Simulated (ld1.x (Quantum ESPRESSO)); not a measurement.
# Debugging a pseudopotential input (uranium (U), ld1.x (Quantum ESPRESSO) 7.5)

Command:

```bash
ld1.x < U.in > U.out
```

Input:

```
&input
   title='U', zed=92., rel=2, dft='PZ', iswitch=3,
   config='[Rn] 5f2.5 6d1.5 7s2 7p0', rel_dist='average',
   nld=7, rlderiv=4.10, eminld=-2.0, emaxld=5.0, deld=0.02
 /
 &inputp
   pseudotype=2, tm=.true., lloc=3,
   nlcc=.true., new_core_ps=.true.,
   file_pseudopw='U.UPF', file_wfcaegen='ae.wfc', file_wfcncgen='nc.wfc', file_beta='beta', file_chi='chi'
 /
4
7S  1  0   2.00   0.00  3.70  3.70  0.0
7P  2  1   0.00   0.00  3.80  3.80  0.0
6D  3  2   1.50   0.00  2.95  2.95  0.0
5F  4  3   2.50   0.00  8.00  8.00  0.0
 &test
   configts(1)='5f2.5 6d1.5 7s2 7p0'
 /
```

Output (end):

```
      Integrated core pseudo-charge :  12.40

     Fully relativistic calculation: |psi|^2

     Wfc 7S LC norm =  0.99996110 SC norm =  0.00003889 missing  0.00000001

     Wfc 7P LC norm =  0.99997876 SC norm =  0.00002122 missing  0.00000003

     Wfc 7P LC norm =  0.99998466 SC norm =  0.00001512 missing  0.00000022

     Wfc 6D LC norm =  0.99993012 SC norm =  0.00006988 missing  0.00000000

     Wfc 6D LC norm =  0.99993877 SC norm =  0.00006121 missing  0.00000001

      Wfc   7S  rcut= 3.681  Using Troullier-Martins method

      Wfc   7P  rcut= 3.774  Using Troullier-Martins method

      Wfc   7P  rcut= 3.774  Using Troullier-Martins method

      Wfc   6D  rcut= 2.939  Using Troullier-Martins method

      Wfc   6D  rcut= 2.939  Using Troullier-Martins method

     ------------------- End of pseudopotential generation -------------------

 classical turning point too close to mesh           7           0          -1
 classical turning point too close to mesh           7           1           1
 classical turning point too close to mesh           7           1          -2
     Computing logarithmic derivative in   4.09383

       Warning: n=1, l=0 expected 0 nodes, found 1
       Setting wfc to zero for this iteration
       (This warning will only be printed once per wavefunction)

       Warning: n=3, l=2 expected 0 nodes, found 1
       Setting wfc to zero for this iteration
       (This warning will only be printed once per wavefunction)

 %%%%%%%%%%%%%%%%%%%%%%%%%%%%%%%%%%%%%%%%%%%%%%%%%%%%%%%%%%%%%%%%%%%%%%%%%%%%%%
     Error in routine run_pseudo (1):
     Errors in PS-KS equation
 %%%%%%%%%%%%%%%%%%%%%%%%%%%%%%%%%%%%%%%%%%%%%%%%%%%%%%%%%%%%%%%%%%%%%%%%%%%%%%

     stopping ...
```

Task: This input was made by a single change from one that runs to its end. What was changed?

Result: The change: radius of 5F set to 8.00 bohr. The program stops in the test that follows the generation: "run_pseudo: Errors in PS-KS equation".

Run times: of two timed runs behind this (1 unconverged or failed), the shorter lasted 1.1 s of wall time and the longer 3.2 s, on one thread (processor not recorded).
